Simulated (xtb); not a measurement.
Species: H4AlSi, SMILES `[AlH-][SiH3]` (charge -1, multiplicity 3).

Task: Give a relaxed geometry from GFN2-xTB run with xtb.

Result: One answer among several that fit: the end point of this relaxation (other conformers can exist; outside a Z-matrix the atoms follow the SMILES, hydrogens last).
Bond lengths (Å): Al1–Si2 2.372, Al1–H3 1.517, Si2–H4 1.500, Si2–H5 1.501, Si2–H6 1.491. Angles (°): Si2–Al1–H3 116.2, Al1–Si2–H4 119.5, Al1–Si2–H5 119.6, Al1–Si2–H6 114.7, H4–Si2–H5 98.3, H4–Si2–H6 100.6, H5–Si2–H6 100.6.
